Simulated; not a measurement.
Reactions of F2Mg, SMILES `[F][Mg][F]`.

Program: an electronic-structure code. Geometries: PBE0-D4/def2-TZVP. ΔE: electronic, gas phase. CCSD(T)/CBS adds triple-zeta CCSD(T) − MP2 to the extrapolated MP2 energy (def2 sets, frozen cores). This one scheme is used for every species. DFT in def2-TZVPP. For Ge, Mg, Se outer-core shells are correlated without core-valence functions, which leaves a few kJ/mol of doubt a bond. Scalar relativity is left out up to krypton. Each species was taken in one conformer, which may not be the lowest.

```json
{"reaction": "`[F][Mg][F]` + CH₄ → `[CH3][Mg][F]` + H–F", "r2SCAN-D4 (eV)": "2.02", "PBE0-D4 (eV)": "1.89"}
{"reaction": "`[F][Mg][F]` + `CC(C)CCl` → `C[CH](C)[Mg][F]` + `FCCl`", "r2SCAN-D4 (eV)": "2.80", "PBE0-D4 (eV)": "2.72"}
{"reaction": "`[F][Mg][F]` + ethane → `[F][MgH]` + `CCF`", "r2SCAN-D4 (eV)": "2.55", "PBE0-D4 (eV)": "2.47"}
{"reaction": "`[F][Mg][F]` + `C[O][Ge]([F])([F])[SeH]` → `C[O][Mg][F]` + `[F][Ge]([F])([F])[SeH]`", "r2SCAN-D4 (eV)": "0.41", "PBE0-D4 (eV)": "0.44"}
```

**Question.** Give the CCSD(T)/CBS values in the same order. (Estimate.)

**Answer.** The program gave: 1.93, 2.89, 2.63, 0.47 eV.

Largest T1 diagnostic: 0.012, for `[F][Mg][F]`.

Wall times of runs on species here: PBE0-D4/def2-TZVP vibrational analysis (12 runs), 1.2 s to 5 min each. They ran on 2 to 4 threads of various Arm Neoverse and Intel Xeon processors (where recorded). Some shared hosts; development build.
